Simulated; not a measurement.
Calculated with an electronic-structure code (gas phase, PBE0-D4/def2-TZVP geometries, no zero-point term in ΔE). CCSD(T)/CBS adds triple-zeta CCSD(T) − MP2 to the extrapolated MP2 energy (def2 sets, frozen cores). DFT in def2-TZVPP. B3LYP here is the variant with VWN-RPA as its local correlation; programs differ in this. For Ge outer-core shells are correlated without core-valence functions, which leaves a few kJ/mol of doubt a bond. Scalar relativity is left out up to krypton. One conformer a species, not always the lowest. Close contacts that the SMILES don't draw, and that count in the energies: Cl···B 2.11 Å in `B[C](F)(Cl)[GeH3]`; Cl···B 2.15 Å in `BC(F)Cl`.

Reaction (formal exchange of groups at a Ge–C bond): `B[C](F)(Cl)[GeH3]` + `C[SiH2]F` → `F[SiH2][CH2][GeH3]` + `BC(F)Cl`

(1) Is it downhill or uphill in electronic energy at CCSD(T)/CBS, and by how much? (An estimate is asked.)

(2) What do these levels give: r2SCAN-D4, PBE0-D4, ωB97M-V, B2PLYP, PBE, PBE0, B3LYP, SCS-MP2/def2-TZVPP, CCSD/def2-TZVPP, CCSD(T)/def2-TZVPP, SCS-MP2/def2-QZVPP, HF/CBS(def2)? (Best estimate.)

Largest T1 diagnostic among the species: 0.013.

## Answers

(1) The calculation gave: Downhill: ΔE = -13.3 kJ/mol.

(2) The calculation gave: r2SCAN-D4 -9.6, PBE0-D4 -13.3, ωB97M-V -11.6, B2PLYP -12.4, PBE -9.6, PBE0 -14.3, B3LYP -11.8, SCS-MP2/def2-TZVPP -15.0, CCSD/def2-TZVPP -16.0, CCSD(T)/def2-TZVPP -14.0, SCS-MP2/def2-QZVPP -14.7, HF/CBS(def2) -21.7 kJ/mol.

In def2-TZVPP, CCSD(T) changes the Hartree–Fock value by +7.7 kJ/mol (the triples alone add +2.1 kJ/mol) and MP2 changes it by +7.1 kJ/mol. From PBE to PBE0 (25 % exact exchange), in def2-TZVPP and without D4, ΔE moves by −4.6 kJ/mol.

Wall times of runs on species here (7 to 11 atoms): PBE0-D4/def2-TZVPP single point (4 runs), 2.1 to 4 s each; B97M-V/def2-TZVPP single point (3 runs), 5 to 9 s each; PBE0-D4/def2-TZVP relaxation (4 runs), 10 to 43 s each; PBE0-D4/def2-TZVP vibrational analysis (3 runs), 59 s to 2.2 min each. They ran on 2 to 4 threads of various AMD EPYC and Arm Neoverse processors (where recorded). Some hosts were shared, and the program was a development build.
